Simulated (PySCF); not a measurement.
Isomers of C6H11N3O.

All values: PBE0/pcSseg-1 (PySCF) at GFN2-xTB geometries, gas phase, one conformer each.

(1) Rank by dipole moment, lowest first.
A. `[CH3:1][CH2:2][n:3]1[n:4][c:5]([CH3:6])[c:7]([O:8][CH3:9])[n:10]1` with C1–C2–N3–N4 89°, C5–C7–O8–C9 180°
B. `[CH3:1][CH2:2][CH2:3][n:4]1[cH:5][c:6]([O:7][CH3:8])[n:9][n:10]1` with C1–C2–C3–N4 -66°, C2–C3–N4–C5 90°, C5–C6–O7–C8 179°
C. `[CH3:1][O:2][c:3]1[cH:4][n:5][n:6]([CH:7]([CH3:8])[CH3:9])[n:10]1` with C1–O2–C3–C4 180°, N5–N6–C7–C8 -59°
D. `[CH3:1][CH2:2][CH2:3][n:4]1[n:5][n:6][cH:7][c:8]1[O:9][CH3:10]` with C1–C2–C3–N4 -67°, C2–C3–N4–N5 98°, C7–C8–O9–C10 3°

Answers

(1) A (1.31 D), C (1.70 D), B (3.05 D), D (4.94 D).

All values together:

| SMILES | μ (D) | HOMO (eV) | LUMO (eV) | lowest IAO charge (e) | highest IAO charge (e) | lowest Hirshfeld charge (e) | highest Hirshfeld charge (e) |
| --- | --- | --- | --- | --- | --- | --- | --- |
| CCCn1nncc1OC | 4.94 | -6.81 | 0.41 | -0.422 (C) | +0.219 (C) | -0.149 (N) | +0.097 (C) |
| CCn1nc(C)c(OC)n1 | 1.31 | -6.35 | 0.31 | -0.434 (C) | +0.236 (C) | -0.158 (N) | +0.085 (N) |
| CCCn1cc(OC)nn1 | 3.05 | -6.45 | 0.03 | -0.423 (C) | +0.238 (C) | -0.158 (N) | +0.079 (C) |
| COc1cnnn1C(C)C | 4.80 | -6.76 | 0.47 | -0.425 (C) | +0.221 (C) | -0.148 (N) | +0.096 (C) |
| COc1cnn(C(C)C)n1 | 1.70 | -6.56 | 0.22 | -0.427 (C) | +0.244 (C) | -0.155 (N) | +0.096 (N) |
| CCn1c(C)nnc1OC | 4.80 | -6.48 | 0.86 | -0.442 (C) | +0.354 (C) | -0.195 (N) | +0.150 (C) |

Conformers: `[CH3:1][CH2:2][CH2:3][n:4]1[n:5][n:6][cH:7][c:8]1[O:9][CH3:10]` with C1–C2–C3–N4 -67°, C2–C3–N4–N5 98°, C7–C8–O9–C10 3°; `[CH3:1][CH2:2][n:3]1[n:4][c:5]([CH3:6])[c:7]([O:8][CH3:9])[n:10]1` with C1–C2–N3–N4 89°, C5–C7–O8–C9 180°; `[CH3:1][CH2:2][CH2:3][n:4]1[cH:5][c:6]([O:7][CH3:8])[n:9][n:10]1` with C1–C2–C3–N4 -66°, C2–C3–N4–C5 90°, C5–C6–O7–C8 179°; `[CH3:1][O:2][c:3]1[cH:4][n:5][n:6][n:7]1[CH:8]([CH3:9])[CH3:10]` with C1–O2–C3–C4 0°, N6–N7–C8–C9 61°; `[CH3:1][O:2][c:3]1[cH:4][n:5][n:6]([CH:7]([CH3:8])[CH3:9])[n:10]1` with C1–O2–C3–C4 180°, N5–N6–C7–C8 -59°; `[CH3:1][CH2:2][n:3]1[c:4]([CH3:5])[n:6][n:7][c:8]1[O:9][CH3:10]` with C1–C2–N3–C4 -90°, N7–C8–O9–C10 -1°.

Timing: 6 timed runs behind this (PBE0/pcSseg-1 NMR shielding; inputs of 21 atoms) took 43 s to 2.8 min of wall time each (median 68 s), on one thread of various Arm Neoverse and Intel Xeon processors (where recorded). Some hosts were shared with other jobs, which can slow a run.
